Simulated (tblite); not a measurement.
C₃H₈BrFSi.
Numbering: `[CH3:1][CH2:2][CH2:3][Si@H:4]([F:5])[Br:6]` (hydrogens: H7, H8, H9 on C1; H10, H11 on C2; H12, H13 on C3; H14 on Si4)

Computed with GFN2-xTB (tblite), gas phase: L-BFGS steps from a force-field or distance-geometry start until the largest atomic force falls under 0.01 eV/Å.

Step 4: E = -575.7501 eV
```
atom  x, y, z in Å  |  force x, y, z in eV/Å
C1     -2.0621    0.0012    0.2360    0.006  -0.018  -0.003
C2     -0.6753   -0.5793    0.0076    0.076  -0.008  -0.020
C3      0.3478    0.5265   -0.2512   -0.053   0.067  -0.007
Si4     2.0887   -0.0985   -0.5772   -0.100   0.287   0.138
F5      2.6125   -0.8537    0.7342    0.121  -0.052  -0.003
Br6     3.4162    1.6435   -0.8836   -0.016  -0.134   0.041
H7     -2.3910    0.5640   -0.6322   -0.017   0.035  -0.078
H8     -2.0600    0.6682    1.0916    0.000   0.060   0.093
H9     -2.7754   -0.7932    0.4213   -0.111  -0.081   0.026
H10    -0.7077   -1.2646   -0.8437    0.025   0.028  -0.009
H11    -0.3786   -1.1620    0.8832    0.028   0.028  -0.004
H12     0.3566    1.2105    0.6028   -0.046   0.011  -0.005
H13     0.0280    1.1137   -1.1156   -0.094   0.039   0.037
H14     2.1996   -0.9767   -1.7006    0.180  -0.264  -0.207
```

Step 5: E = -575.7584 eV
```
atom  x, y, z in Å  |  force x, y, z in eV/Å
C1     -2.0619   -0.0018    0.2363   -0.081   0.035   0.017
C2     -0.6765   -0.5785    0.0084    0.115  -0.022   0.001
C3      0.3405    0.5308   -0.2506   -0.074   0.098  -0.008
Si4     2.0746   -0.0974   -0.5795    0.061   0.153   0.076
F5      2.6239   -0.8509    0.7219    0.072  -0.071   0.046
Br6     3.4144    1.6270   -0.8780    0.041  -0.007   0.012
H7     -2.3898    0.5636   -0.6310   -0.021   0.022  -0.087
H8     -2.0602    0.6677    1.0903    0.001   0.050   0.104
H9     -2.7799   -0.7922    0.4222   -0.087  -0.088   0.020
H10    -0.7025   -1.2585   -0.8460    0.001  -0.025  -0.010
H11    -0.3727   -1.1584    0.8846   -0.004   0.021  -0.036
H12     0.3503    1.2129    0.6051   -0.038   0.019  -0.010
H13     0.0194    1.1187   -1.1146   -0.095   0.036   0.048
H14     2.2197   -0.9836   -1.6963    0.107  -0.221  -0.173
```

Question: Estimate the geometry and energy of step 6. (The exact step hangs on the optimiser's Hessian estimate; all steps are aligned on step 5, rigid shifts and turns removed.)

Answer: E = -575.7620 eV, largest force 0.157 eV/Å
```
atom  x, y, z in Å  |  force x, y, z in eV/Å
C1     -2.0631   -0.0029    0.2368   -0.088   0.039   0.023
C2     -0.6758   -0.5781    0.0087    0.048  -0.003   0.003
C3      0.3358    0.5344   -0.2504   -0.031   0.070  -0.011
Si4     2.0688   -0.0955   -0.5802    0.121  -0.003  -0.003
F5      2.6306   -0.8505    0.7164    0.032  -0.058   0.038
Br6     3.4145    1.6190   -0.8750    0.080   0.068  -0.003
H7     -2.3895    0.5637   -0.6317   -0.017   0.000  -0.056
H8     -2.0603    0.6681    1.0912   -0.005   0.021   0.072
H9     -2.7835   -0.7930    0.4230   -0.047  -0.054   0.011
H10    -0.6999   -1.2558   -0.8474   -0.006  -0.040  -0.004
H11    -0.3697   -1.1564    0.8848   -0.009   0.009  -0.036
H12     0.3465    1.2146    0.6061   -0.036   0.034   0.001
H13     0.0134    1.1220   -1.1134   -0.098   0.045   0.036
H14     2.2315   -0.9901   -1.6962    0.056  -0.128  -0.071
```

The energy changes by -0.0035 eV. The first-order estimate −F·Δx gives -0.0052 eV and the mean of the old and new forces, exact on a quadratic surface, -0.0035 eV. The step makes an angle of 62° with the force vector and moves no atom by more than 0.013 Å.

What follows is the cost of the whole relaxation. The run took 0.43 s on one thread, Arm Neoverse N1 (aarch64) (shared host).
